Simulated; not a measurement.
Program: an electronic-structure code.

The input (input.yaml):

```yaml
crystal:
  periodic: [false, false, false]
  atoms:
    - { symbol: Si, position_ang: [-0.406755, -0.307243, 0.020119] }
    - { symbol: H, position_ang: [-0.662592, -0.281797, 1.47096] }
    - { symbol: O, position_ang: [1.253264, -0.200812, -0.128932] }
    - { symbol: H, position_ang: [1.630088, -0.443018, -0.982833] }
    - { symbol: O, position_ang: [-1.249529, 0.944759, -0.647148] }
    - { symbol: H, position_ang: [-1.459082, 0.876647, -1.58528] }
    - { symbol: H, position_ang: [-0.829229, -1.582951, -0.632786] }
    - { symbol: O, position_ang: [1.751593, 2.053984, 1.532283] }
    - { symbol: H, position_ang: [1.824981, 1.343342, 0.874986] }
    - { symbol: H, position_ang: [1.78846, 1.583289, 2.373433] }
basis:
  gaussian: { orbitals: "6-31G*" }
hamiltonian:
  xc: pbe0
  dispersion: d4
neb:
  order_check: false
  images: 7
  f_tol: 0.5
  max_iterations: 8
  final_atoms:
    - { symbol: Si, position_ang: [0.60400835, -0.33303382, -0.21429569] }
    - { symbol: H, position_ang: [-1.06843654, 2.07983235, 2.4701254] }
    - { symbol: O, position_ang: [1.69023168, -0.36923026, -1.45224694] }
    - { symbol: H, position_ang: [1.35159949, -0.00617315, -2.27938744] }
    - { symbol: O, position_ang: [-0.56082311, 0.72455661, -0.72775862] }
    - { symbol: H, position_ang: [-1.27295463, 0.90880637, -0.10453497] }
    - { symbol: H, position_ang: [0.03372804, -1.65748328, 0.1131222] }
    - { symbol: O, position_ang: [1.3615544, 0.13581874, 1.17284662] }
    - { symbol: H, position_ang: [2.00029534, 0.85179771, 1.06427415] }
    - { symbol: H, position_ang: [-0.49800401, 1.65130872, 2.25265728] }
  initial_path:
    images:
      - { positions_ang: [[-0.406755, -0.307243, 0.020119], [-0.662592, -0.281797, 1.47096], [1.253264, -0.200812, -0.128932], [1.630088, -0.443018, -0.982833], [-1.249529, 0.944759, -0.647148], [-1.459082, 0.876647, -1.58528], [-0.829229, -1.582951, -0.632786], [1.751593, 2.053984, 1.532283], [1.824981, 1.343342, 0.874986], [1.78846, 1.583289, 2.373433]] }
      - { positions_ang: [[-0.3026558, -0.23345201, 0.01666172], [-0.50326844, -0.19972386, 1.5569711], [1.34100166, -0.15282751, -0.22740114], [1.70631544, -0.57224103, -0.88772542], [-1.13420569, 1.04087736, -0.63845062], [-1.52894254, 0.92710881, -1.40024838], [-0.78522236, -1.49414606, -0.5880124], [1.56759972, 1.93727031, 1.2988814], [1.81509824, 1.33306239, 0.95303327], [1.46547877, 1.4002716, 2.21109247]] }
      - { positions_ang: [[-0.1985566, -0.15966102, 0.01320444], [-0.34394489, -0.11765072, 1.6429822], [1.42873932, -0.10484303, -0.32587029], [1.78254288, -0.70146405, -0.79261784], [-1.01888237, 1.13699572, -0.62975324], [-1.59880308, 0.97757061, -1.21521676], [-0.74121571, -1.40534112, -0.5432388], [1.38360643, 1.82055662, 1.0654798], [1.80521547, 1.32278279, 1.03108054], [1.14249755, 1.2172542, 2.04875195]] }
      - { positions_ang: [[-0.0944574, -0.08587003, 0.00974716], [-0.18462133, -0.03557759, 1.7289933], [1.51647698, -0.05685854, -0.42433943], [1.85877032, -0.83068708, -0.69751027], [-0.90355906, 1.23311409, -0.62105586], [-1.66866361, 1.02803242, -1.03018514], [-0.69720907, -1.31653618, -0.49846519], [1.19961315, 1.70384294, 0.8320782], [1.79533271, 1.31250318, 1.10912781], [0.81951632, 1.03423679, 1.88641142]] }
      - { positions_ang: [[0.00964179, -0.01207904, 0.00628987], [-0.02529777, 0.04649555, 1.8150044], [1.60421464, -0.00887406, -0.52280857], [1.93499777, -0.9599101, -0.60240269], [-0.78823575, 1.32923245, -0.61235848], [-1.73852415, 1.07849422, -0.84515352], [-0.65320243, -1.22773124, -0.45369159], [1.01561987, 1.58712925, 0.5986766], [1.78544994, 1.30222358, 1.18717508], [0.49653509, 0.85121939, 1.7240709]] }
      - { positions_ang: [[0.15823343, -0.09231773, -0.04885652], [-0.28608246, 0.55482975, 1.97878465], [1.6257189, -0.09896311, -0.75516816], [1.7891482, -0.72147586, -1.02164888], [-0.73138259, 1.17806349, -0.64120852], [-1.62213177, 1.03607226, -0.65999888], [-0.48146981, -1.33516925, -0.31198814], [1.1021035, 1.22430162, 0.7422191], [1.83916129, 1.18961711, 1.15644985], [0.24790032, 1.05124172, 1.85621749]] }
      - { positions_ang: [[0.30682507, -0.17255643, -0.10400291], [-0.54686716, 1.06316395, 2.1425649], [1.64722316, -0.18905216, -0.98752775], [1.64329863, -0.48304163, -1.44089506], [-0.67452943, 1.02689453, -0.67005855], [-1.50573939, 0.99365029, -0.47484425], [-0.30973719, -1.44260726, -0.1702847], [1.18858713, 0.86147399, 0.88576161], [1.89287264, 1.07701065, 1.12572462], [-0.00073446, 1.25126406, 1.98836409]] }
      - { positions_ang: [[0.45541671, -0.25279513, -0.1591493], [-0.80765185, 1.57149815, 2.30634515], [1.66872742, -0.27914121, -1.21988735], [1.49744906, -0.24460739, -1.86014125], [-0.61767627, 0.87572557, -0.69890859], [-1.38934701, 0.95122833, -0.28968961], [-0.13800458, -1.55004527, -0.02858125], [1.27507076, 0.49864637, 1.02930412], [1.94658399, 0.96440418, 1.09499939], [-0.24936923, 1.45128639, 2.12051069]] }
      - { positions_ang: [[0.60400835, -0.33303382, -0.21429569], [-1.06843654, 2.07983235, 2.4701254], [1.69023168, -0.36923026, -1.45224694], [1.35159949, -0.00617315, -2.27938744], [-0.56082311, 0.72455661, -0.72775862], [-1.27295463, 0.90880637, -0.10453497], [0.03372804, -1.65748328, 0.1131222], [1.3615544, 0.13581874, 1.17284662], [2.00029534, 0.85179771, 1.06427415], [-0.49800401, 1.65130872, 2.25265728]] }
  spring: -5.0
```

Launched with:

```bash
$ dft run input.yaml --threads 1 --pin off --max-ram 2048MiB --backend cpu --events-out ev --progress --plain --runs-dir out
```

Q: What happens when this is run?

A: The program refused the input.

```
Error: invalid value for `neb.spring`: must be finite and > 0; got -5 eV/Å²
```

Time and hardware: the PBE0-D4/6-31G* path search behind this (10 atoms in its input) lasted 0.03 s of wall time on one thread of Arm Neoverse V1. The host was shared, and the program was a development build.
